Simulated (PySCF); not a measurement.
Isomers of C4H6F4O, one GFN2-xTB conformer each. Single-point energies are computed at PBE0/pcSseg-1 (PySCF, gas phase, no added dispersion term), electronic only.

```
                  SMILES  GFN2-xTB relative energy (kJ/mol)
    CO[C@@H](F)CC(F)(F)F                               34.2
     COC[C@H](F)C(F)(F)F                               88.4
C[C@@H](F)O[C@H](F)C(F)F                               45.5
O[C@@H](C(F)F)[C@H](F)CF                               80.7
           FCCCOC(F)(F)F                                0.0
C[C@@H](F)[C@H](F)OC(F)F                               33.3
```

Conformers: `[CH3:1][O:2][C@@H:3]([F:4])[CH2:5][C:6]([F:7])([F:8])[F:9]` with C1–O2–C3–F4 67°, O2–C3–C5–C6 166°; `[CH3:1][O:2][CH2:3][C@H:4]([F:5])[C:6]([F:7])([F:8])[F:9]` with C1–O2–C3–C4 177°, O2–C3–C4–F5 -85°; `[CH3:1][C@@H:2]([F:3])[O:4][C@H:5]([F:6])[CH:7]([F:8])[F:9]` with C1–C2–O4–C5 176°, C2–O4–C5–F6 -72°, O4–C5–C7–F8 -178°; `[OH:1][C@@H:2]([CH:3]([F:4])[F:5])[C@H:6]([F:7])[CH2:8][F:9]` with H–O1–C2–C3 -62°, O1–C2–C3–F4 -173°, O1–C2–C6–F7 -78°, C2–C6–C8–F9 -68°; `[F:1][CH2:2][CH2:3][CH2:4][O:5][C:6]([F:7])([F:8])[F:9]` with F1–C2–C3–C4 68°, C2–C3–C4–O5 68°, C3–C4–O5–C6 176°; `[CH3:1][C@@H:2]([F:3])[C@H:4]([F:5])[O:6][CH:7]([F:8])[F:9]` with C1–C2–C4–F5 168°, C2–C4–O6–C7 -176°, C4–O6–C7–F8 -174°.

Q: What does PBE0/pcSseg-1 give for the same structures?

A: 
```
                  SMILES  PBE0/pcSseg-1 E (Eh)  PBE0/pcSseg-1 (kJ/mol)  GFN2-xTB (kJ/mol)  point group
           FCCCOC(F)(F)F            -629.95225                     0.0                0.0           C1
    CO[C@@H](F)CC(F)(F)F            -629.94990                     6.2               34.2           C1
C[C@@H](F)[C@H](F)OC(F)F            -629.94394                    21.8               33.3           C1
C[C@@H](F)O[C@H](F)C(F)F            -629.94031                    31.3               45.5           C1
     COC[C@H](F)C(F)(F)F            -629.92747                    65.0               88.4           C1
O[C@@H](C(F)F)[C@H](F)CF            -629.92148                    80.8               80.7           C1
```

Both levels put the same isomer lowest; measured from each level's own lowest isomer, the values differ by up to 28.0 kJ/mol (CO[C@@H](F)CC(F)(F)F: 34.2 against 6.2). As drawn, the highest has an O–H bond, which the lowest lacks. Neighbours about 10 kJ/mol apart or less (FCCCOC(F)(F)F and CO[C@@H](F)CC(F)(F)F; C[C@@H](F)[C@H](F)OC(F)F and C[C@@H](F)O[C@H](F)C(F)F) can change places with a better method, another conformer or zero-point energy.

Q: Which frontier levels, dipoles and rotational constants go with these structures?

A: 
```tsv
SMILES	HOMO (eV, PBE0/pcSseg-1)	LUMO (eV)	dipole (D)	A, B, C (MHz)
FCCCOC(F)(F)F	-9.44	1.40	2.81	3305, 763.1, 735.9
CO[C@@H](F)CC(F)(F)F	-8.70	1.51	2.85	3440, 855.4, 803.7
C[C@@H](F)[C@H](F)OC(F)F	-9.60	1.62	0.66	2889, 881.2, 793.0
C[C@@H](F)O[C@H](F)C(F)F	-9.52	1.52	2.50	2882, 885.5, 799.0
COC[C@H](F)C(F)(F)F	-7.98	1.35	2.77	2946, 905.6, 813.2
O[C@@H](C(F)F)[C@H](F)CF	-8.56	0.89	2.34	2029, 1111, 986.2
```

Timing: 6 timed runs behind this (PBE0/pcSseg-1 NMR shielding; inputs of 15 atoms) took 24 to 71 s of wall time each (median 26 s), on one thread of various Arm Neoverse and Intel Xeon processors (where recorded). Some hosts were shared with other jobs.
